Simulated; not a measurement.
Reactions of CH9AlSi2, SMILES `[SiH3][CH2][AlH][SiH3]`.

Isolated molecules relaxed with PBE0-D4/def2-TZVP; ΔE leaves out vibrations. CCSD(T)/CBS is the MP2 limit (def2-TZVPP, def2-QZVPP) plus CCSD(T) − MP2 in def2-TZVPP, frozen cores. This one scheme is used for every species, atoms too. DFT in def2-TZVPP. No spin–orbit coupling; open shells (•) take unrestricted orbitals. Spin–orbit coupling would lower the free atoms: a little for Al, C, Si. For Br, Ge outer-core shells are correlated without core-valence functions, so the limit isn't a true one: a few kJ/mol of doubt a bond, and 10 to 20 or more in all where bonds break to atoms. Scalar relativity is left out up to krypton. One conformer a species, not always the lowest.

```tsv
reaction	CCSD(T)/CBS(def2) (kJ/mol)
`[SiH3][CH2][AlH][SiH3]` + H₂ → `[AlH2][CH2][SiH3]` + SiH₄	?
`[SiH3][CH2][AlH][SiH3]` + `[OH][Ge][O][SiH3]` → `[SiH3][O][Ge][O][SiH3]` + `[AlH2][CH2][SiH3]`	-94
`[SiH3][CH2][AlH][SiH3]` + H₂ → `[CH3][AlH][SiH3]` + SiH₄	?
`[SiH3][CH2][AlH][SiH3]` + `[OH][Ge][OH]` → `[OH][Ge][O][SiH3]` + `[CH3][AlH][SiH3]`	-99
`[SiH3][CH2][AlH][SiH3]` + `[SiH3]S` → `[SiH3][CH2][AlH][S][SiH3]` + SiH₄	-132
`[SiH3][CH2][AlH][SiH3]` + `OB(O)Br` → `OB(Br)O[SiH3]` + `[AlH2][CH2][SiH3]`	-88
`[SiH3][CH2][AlH][SiH3]` + `CC(O)O` → `CC(O)O[SiH3]` + `[AlH2][CH2][SiH3]`	-73
`[SiH3][CH2][AlH][SiH3]` + `C=N` → `C=[N][AlH][SiH3]` + `C[SiH3]`	-75
`[SiH3][CH2][AlH][SiH3]` → Al• + C• + 9 H• + 2 Si•	?
`[SiH3][CH2][AlH][SiH3]` + HCl → `[SiH3][CH2][AlH][Cl]` + SiH₄	-173
```

Question: Fill in the missing values. (An estimate is asked.)

Answer: the program gave: `[SiH3][CH2][AlH][SiH3]` + H₂ → `[AlH2][CH2][SiH3]` + SiH₄: -16.2 kJ/mol; `[SiH3][CH2][AlH][SiH3]` + H₂ → `[CH3][AlH][SiH3]` + SiH₄: -11.7 kJ/mol; `[SiH3][CH2][AlH][SiH3]` → Al• + C• + 9 H• + 2 Si•: +3953.1 kJ/mol.

Largest T1 diagnostic: 0.018, for Al•.

Wall times of runs on species here (2 to 14 atoms): PBE0-D4/def2-TZVPP single point (19 runs), 0.05 to 8.5 s each on 2 to 4 threads, plus one NVIDIA H100 GPU for one of the runs; PBE0-D4/def2-TZVP vibrational analysis (17 runs), 0.15 s to 5.4 min each on 2 to 4 threads, plus one NVIDIA H100 GPU for 2 of the runs. They ran on various AMD EPYC, Arm Neoverse and Intel Xeon processors (where recorded). Some hosts and some GPUs were shared, and the program was a development build.
